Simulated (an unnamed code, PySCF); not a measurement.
PySCF was given this input:
```python
from pyscf import gto, scf, dft

mol = gto.Mole()
mol.atom = '''
    C    -0.536084    1.597414   -1.871818
    Si   -0.117366    0.938428   -0.195228
    O    -1.026667   -0.322038    0.287788
    C    -2.410923   -0.385947    0.474641
    C    -2.770103   -1.681093    1.188585
    O     1.396561    0.400618   -0.356988
    C     2.182253   -0.314634    0.555323
    C     3.411890   -0.861197   -0.154675
    H    -1.554598    1.742978   -2.184757
    H     0.202538    1.999012   -2.539716
    H    -0.216313    1.979108    0.846769
    H    -2.747467    0.477240    1.062355
    H    -2.908769   -0.341472   -0.502234
    H    -2.431122   -2.531904    0.603410
    H    -2.285934   -1.715382    2.161227
    H    -3.846348   -1.746372    1.323586
    H     1.596478   -1.134162    0.986002
    H     2.482845    0.355616    1.371043
    H     3.986719   -0.043298   -0.581160
    H     3.108586   -1.525987   -0.958968
    H     4.035169   -1.409270    0.546898
'''
mol.basis = 'sto-3g'
mol.charge = 0
mol.spin = 1
mol.verbose = 4
mol.build()

mf = dft.UKS(mol)
mf.xc = 'pbe0'
mf.grids.atom_grid = (99, 590)
mf.grids.prune = None
mf.kernel()
```

Convert this to an input for the unnamed code.

Several could match; the one computed here: 
Unnamed-code input:
```yaml
crystal:
  periodic: [false, false, false]
  atoms:
    - {symbol: C, position_ang: [-0.53608428, 1.59741379, -1.87181813]}
    - {symbol: Si, position_ang: [-0.11736644, 0.93842841, -0.19522785]}
    - {symbol: O, position_ang: [-1.02666715, -0.32203766, 0.28778781]}
    - {symbol: C, position_ang: [-2.41092301, -0.38594724, 0.47464053]}
    - {symbol: C, position_ang: [-2.77010341, -1.68109296, 1.18858523]}
    - {symbol: O, position_ang: [1.39656078, 0.40061828, -0.35698788]}
    - {symbol: C, position_ang: [2.18225323, -0.31463439, 0.55532344]}
    - {symbol: C, position_ang: [3.41189024, -0.86119726, -0.15467503]}
    - {symbol: H, position_ang: [-1.55459834, 1.74297786, -2.18475740]}
    - {symbol: H, position_ang: [0.20253785, 1.99901246, -2.53971618]}
    - {symbol: H, position_ang: [-0.21631307, 1.97910820, 0.84676853]}
    - {symbol: H, position_ang: [-2.74746741, 0.47723964, 1.06235511]}
    - {symbol: H, position_ang: [-2.90876859, -0.34147202, -0.50223419]}
    - {symbol: H, position_ang: [-2.43112153, -2.53190431, 0.60340964]}
    - {symbol: H, position_ang: [-2.28593384, -1.71538195, 2.16122715]}
    - {symbol: H, position_ang: [-3.84634796, -1.74637247, 1.32358646]}
    - {symbol: H, position_ang: [1.59647846, -1.13416246, 0.98600211]}
    - {symbol: H, position_ang: [2.48284490, 0.35561608, 1.37104260]}
    - {symbol: H, position_ang: [3.98671879, -0.04329834, -0.58115987]}
    - {symbol: H, position_ang: [3.10858626, -1.52598692, -0.95896810]}
    - {symbol: H, position_ang: [4.03516911, -1.40927045, 0.54689807]}
basis:
  gaussian:
    orbitals: STO-3G
hamiltonian:
  xc: pbe0
magnetization: {spin_polarized: true, initial_magnetization: 1}
accuracy: high
```

Both were run: PySCF gave -629.975468 Eh and the unnamed code -629.975468 Eh, 0.000 mEh apart.
